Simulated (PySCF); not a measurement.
C5H12N, SMILES N([CH]C)C(C)C, doublet (GFN2-xTB optimised geometry):

```
18

C     -0.917    -2.480     2.447
C     -0.595    -1.789     1.173
N     -0.689    -0.398     1.135
C     -0.142     0.314     0.000
C     -0.687     1.740     0.000
C      1.392     0.314     0.000
H     -1.994    -2.488     2.669
H     -0.417    -1.994     3.286
H     -0.587    -3.517     2.401
H     -0.829    -2.279     0.242
H     -0.452     0.034     2.021
H     -0.494    -0.209    -0.897
H     -0.336     2.279     0.878
H     -1.774     1.725     0.015
H     -0.356     2.271    -0.888
H      1.758    -0.710     0.039
H      1.774     0.792    -0.898
H      1.770     0.852     0.868
```

Level of theory: unrestricted PBE0/def2-SVP (PySCF).

Question: What are the frontier orbital energies (α orbitals alone; a β orbital can be the lowest empty one) and the dipole moment?

Answer: HOMO-2 -9.47 eV, HOMO-1 -8.23 eV, HOMO -3.85 eV, LUMO 1.83 eV, LUMO+1 2.31 eV; dipole moment 0.82 D.

On the same geometry unrestricted PBE/def2-SVP in PySCF gives HOMO-2 -8.03 eV, HOMO-1 -6.65 eV, HOMO -2.47 eV, LUMO 0.95 eV, LUMO+1 1.40 eV; dipole moment 0.90 D.

Meta-Löwdin charges at PBE0/def2-SVP: C1 -0.30, C2 -0.13, N3 -0.27, C4 0.06, C5 -0.30, C6 -0.31, H7 0.09, H8 0.09, H9 0.11, H10 0.09, H11 0.20, H12 0.09, H13 0.09, H14 0.10, H15 0.10, H16 0.10, H17 0.10, H18 0.09.
